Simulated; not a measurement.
**Cost against result**

Saddle point of C$_{2}$H$_{9}$AlO$_{2}$, singlet (C₂H₇AlO ([CH3][Al]([CH3])[OH]) + H₂O → CH₅AlO₂ ([CH3][Al]([OH])[OH]) + CH₄; bonds formed: C2–H5; dative contacts that become bonds: Al1–O6; bonds broken: Al1–C2, H5–O6), PBE0-D4/def2-TZVP structure:

```
14
angstrom
Al 0.2001 -0.4182 -0.1609
C 0.3330 1.5988 0.4895
C -1.4476 -1.2667 0.4299
O 1.7326 -1.1779 -0.0538
H 0.3487 1.1980 -0.9415
O 0.1949 0.4206 -1.8283
H 0.9216 2.4655 0.1681
H 0.8600 1.2493 1.3881
H -0.6515 1.9602 0.7916
H -1.5666 -2.2620 -0.0099
H -2.3262 -0.6790 0.1488
H -1.4750 -1.3911 1.5171
H 1.8844 -1.9946 0.4156
H 0.9917 0.2969 -2.3542
```

Barriers are electronic and count from the start structure reached by relaxing down the imaginary mode.

Basis: as named in each row; cores frozen in the correlated methods. B3LYP uses VWN-RPA correlation. Extrapolation: Hartree–Fock as exp(−7.88 √X), correlation as X^−2.97.

Times are rough, for one single point on 8 threads of a shared host (Intel Xeon).

The estimate by CCSD(T) at an estimated basis limit (MP2 extrapolated from triple and quadruple zeta, plus CCSD(T) − MP2 in triple zeta) is 0.826 eV.

| method | basis | time (s) | barrier (eV) | method less estimate |
| --- | --- | --- | --- | --- |
| HF | STO-3G | under 1 | 2.052 | 1.226 |
| SPW92 | def2-SVP | 1 | 0.446 | -0.380 |
| PBE-D4 | STO-3G | 1 | 0.900 | 0.074 |
| B3LYP-D4 | 6-31G | 2 | 1.006 | 0.180 |
| PBE-D4 | def2-SVP | 2 | 0.595 | -0.232 |
| PBE0-D4 | def2-SVP | 2 | 0.739 | -0.087 |
| SPW92 | def2-TZVPP | 3 | 0.444 | -0.382 |
| BLYP-D4 | def2-TZVPP | 4 | 0.670 | -0.156 |
| PBE-D4 | def2-TZVPP | 4 | 0.582 | -0.244 |
| wB97M-V | def2-SVP | 6 | 0.825 | -0.001 |
| r2SCAN-D4 | def2-TZVPP | 6 | 0.631 | -0.195 |
| PBE0-D4 | def2-TZVPP | 6 | 0.700 | -0.127 |
| BHLYP-D4 | def2-TZVPP | 7 | 0.903 | 0.077 |
| r2SCAN0-D4 | def2-TZVPP | 8 | 0.726 | -0.101 |
| CAM-B3LYP-D4 | def2-TZVPP | 8 | 0.782 | -0.045 |
| B3LYP-D4 | def2-TZVPP | 8 | 0.756 | -0.070 |
| CCSD(T) | def2-SVP | 9 | 0.944 | 0.118 |
| B2PLYP | def2-TZVPP | 11 | 0.787 | -0.040 |
| B97M-V | def2-TZVPP | 12 | 0.798 | -0.028 |
| wB97M-V | def2-TZVPP | 12 | 0.798 | -0.028 |
| wB97X-V | def2-TZVPP | 13 | 0.794 | -0.033 |
| RPA on PBE | def2-TZVPP | 14 | 0.820 | -0.006 |
| PBE-QIDH | def2-TZVPP | 15 | 0.779 | -0.047 |
| MP2 | def2-QZVPP | 45 | 0.758 | -0.068 |
| CCSD(T) | def2-TZVPP | 190 | 0.834 | 0.008 |

All methods are single points on the PBE0-D4 structures.

The T1 diagnostic stays at or below 0.012.

The step is the kind of ligand exchange by which a precursor binds to a hydroxyl group, or is hydrolysed, in atomic layer deposition of oxides.

Labels in which every atom is bracketed show which atoms are joined, not bond orders.
